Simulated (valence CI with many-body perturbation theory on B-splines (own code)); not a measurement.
The numbers below are computed, except where a source is named.
Ts43+: what each term of the Hamiltonian does

Method: relativistic CI+MBPT: six valence electrons over a frozen Dirac-Fock core [Xe] 4f14, radial functions for each j: 7 s, 7 p, 8 d, 6 f, 4 g, 1 h, with the one-electron correlation potential Σ1, the two-electron term Σ2, the three-electron term Σ3, Breit, model QED; selected CI, second order for the rest, scaled by the run's own slope (own B-spline code, finite nucleus).

The last digits are not significant, and no measured levels were compared; by estimate large intervals hold to a few tenths of a per cent, small ones and those within an open d or f shell to about a per cent. Among the levels kept, up to 540 cm⁻¹ of a level comes from second order outside the variational space, and about a tenth of that is noise between levels of different J, which matters for small intervals. The list stops below the first excitations out of the core. Only levels of the ground parity were solved; by the run's estimate the other parity begins above the list, which can be wrong where configurations are misplaced. The start configuration was taken from a lighter ion of the sequence.

Each rung adds one term. CI alone is the Dirac-Coulomb CI over the frozen core; QED comes last and gives the full result, which names the levels. Energies are above (5d3/2^4 5d5/2^2) J=4 on the same rung, in cm⁻¹.

Levels are named by their leading jj configuration (3d3/2^4 stands for four electrons in 3d with j = 3/2), which in mixed levels can hold well under half, so a name can repeat and another be missing. Letters in brackets count levels of one name in rising energy.

| Level | CI alone | + Σ1 | + Σ2 | + Σ3 | + Breit | Full |
| --- | --- | --- | --- | --- | --- | --- |
| (5d3/2^4 5d5/2^2) J=2 | 20787 | 20792 | 21465 | 20726 | 20907 | 20902 |
| (5d3/2^4 5d5/2^2) J=0 | 74569 | 74600 | 76767 | 74851 | 75583 | 75583 |
| (5d3/2^3 5d5/2^3) J=3 [a] | 388133 | 390915 | 394453 | 394376 | 389587 | 390383 |
| (5d3/2^3 5d5/2^3) J=4 [a] | 391401 | 394172 | 396980 | 396816 | 391844 | 392634 |
| (5d3/2^3 5d5/2^3) J=1 [a] | 400860 | 403638 | 408256 | 407499 | 402912 | 403696 |
| (5d3/2^3 5d5/2^3) J=5 | 418193 | 420979 | 422470 | 421930 | 416371 | 417158 |
| (5d3/2^3 5d5/2^3) J=6 | 422240 | 425036 | 425781 | 425213 | 419282 | 420062 |
| (5d3/2^3 5d5/2^3) J=2 [a] | 434384 | 437164 | 440374 | 438700 | 433874 | 434665 |
| (5d3/2^3 5d5/2^3) J=3 [b] | 439735 | 442529 | 445166 | 443873 | 438852 | 439646 |
| (5d3/2^3 5d5/2^3) J=0 | 459543 | 462328 | 464527 | 462272 | 457508 | 458287 |
| (5d3/2^3 5d5/2^3) J=1 [b] | 475785 | 478588 | 481078 | 478604 | 474098 | 474883 |
| (5d3/2^3 5d5/2^3) J=4 [b] | 481347 | 484158 | 486265 | 484117 | 479001 | 479796 |
| (5d3/2^3 5d5/2^3) J=3 [c] | 482580 | 485377 | 487314 | 485050 | 480220 | 481012 |
| (5d3/2^3 5d5/2^3) J=2 [b] | 481823 | 484646 | 487419 | 485120 | 480321 | 481122 |
| (5d3/2^2 5d5/2^4) J=2 [a] | 792639 | 798180 | 806161 | 805132 | 795491 | 797077 |
| (5d3/2^2 5d5/2^4) J=0 [a] | 798054 | 803582 | 812454 | 811351 | 801866 | 803438 |
| (5d3/2^2 5d5/2^4) J=4 [a] | 813106 | 818652 | 825268 | 824008 | 813859 | 815442 |
| (5d3/2^2 5d5/2^4) J=3 [a] | 817538 | 823076 | 829662 | 828238 | 818350 | 819931 |
| (5d3/2^2 5d5/2^4) J=5 | 828638 | 834204 | 839488 | 838297 | 827805 | 829392 |
| (5d3/2^2 5d5/2^4) J=6 | 842163 | 847738 | 852092 | 850423 | 839402 | 840975 |
| (5d3/2^2 5d5/2^4) J=1 | 843880 | 849420 | 856052 | 853433 | 843622 | 845191 |
| (5d3/2^2 5d5/2^4) J=3 [b] | 844456 | 850028 | 856185 | 854022 | 843924 | 845511 |
| (5d3/2^2 5d5/2^4) J=4 [b] | 856781 | 862342 | 867840 | 865715 | 855320 | 856904 |
| (5d3/2^2 5d5/2^4) J=2 [b] | 858391 | 863944 | 870145 | 867184 | 857198 | 858781 |
| (5d3/2^2 5d5/2^4) J=2 [c] | 890071 | 895625 | 903063 | 899628 | 889910 | 891495 |
| (5d3/2^2 5d5/2^4) J=4 [c] | 906129 | 911709 | 916453 | 913401 | 903286 | 904874 |
| (5d3/2^2 5d5/2^4) J=2 [d] | 948481 | 954046 | 959020 | 954570 | 944874 | 946457 |
| (5d3/2^2 5d5/2^4) J=0 [b] | 997863 | 1003430 | 1009200 | 1003340 | 994060 | 995634 |

How does the ionisation energy move along the ladder, and which term matters most?

CI alone 1664.2, + Σ1 1666.6, + Σ2 1669.8, + Σ3 1669.7, + Breit 1668.8, + QED 1668.8 eV. The largest step is Σ2, 3.2 eV.

Cost: the calculation behind this took 41 min of wall time on one thread of Intel Xeon at 2.3 GHz. The host was shared with other jobs.
